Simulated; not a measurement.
Cl5OSi2, charge +1, singlet, geometry from GFN2-xTB (a state made from the parent by changing its charge); MP2/6-31G*.

The program was given this input:
Input:
```yaml
crystal:
  periodic: [false, false, false]
  atoms:
    - {symbol: Cl, position_ang: [2.52664196, -1.88834712, -0.31133572]}
    - {symbol: Si, position_ang: [1.79144924, -0.10298232, -0.30640423]}
    - {symbol: Cl, position_ang: [2.70840862, 1.57627649, -0.56414314]}
    - {symbol: O, position_ang: [0.25529141, -0.00244225, -0.06080890]}
    - {symbol: Si, position_ang: [-1.46914408, 0.08758033, 0.24516675]}
    - {symbol: Cl, position_ang: [-1.55403747, 1.43055866, 1.69280066]}
    - {symbol: Cl, position_ang: [-1.90996954, -1.76373290, 0.77877591]}
    - {symbol: Cl, position_ang: [-2.15660849, 0.65907819, -1.51705088]}
basis:
  gaussian:
    orbitals: 6-31G*
total_charge: 1
magnetization: {spin_polarized: false}
correlation: {method: mp2}
```

Output, abridged:

```
Functional definition: HF
1276 factors; integrals over basis functions are off by at most 1.2e-3 eV
mean field evaluation 1: about -80272.4510 eV, gradient 4.6e1 eV
mean field evaluation 2: about -80272.8476 eV, gradient 4.7e1 eV
mean field evaluation 4: about -80277.4038 eV, gradient 3.6e0 eV
mean field evaluation 8: about -80277.4909 eV, gradient 2.4e-1 eV
mean field evaluation 16: about -80277.4920 eV, gradient 1.5e-6 eV
mean field -80277.49204948 eV, -2950.1434187800 hartree, gradient 1.5e-6 eV, S^2 0.000000; 0 other end points of the search recorded, 0 dependent functions left out
36 core orbitals not correlated
reference -80277.49204948 eV, -2950.1434187800 hartree; 24, 24 occupied and 88, 88 virtual orbitals, 1276 factors
second order -26.36496080 eV of doubles, -0.00000000 eV of singles
Total energy: -80303.85701028 eV, -2951.1123132185 hartree
```
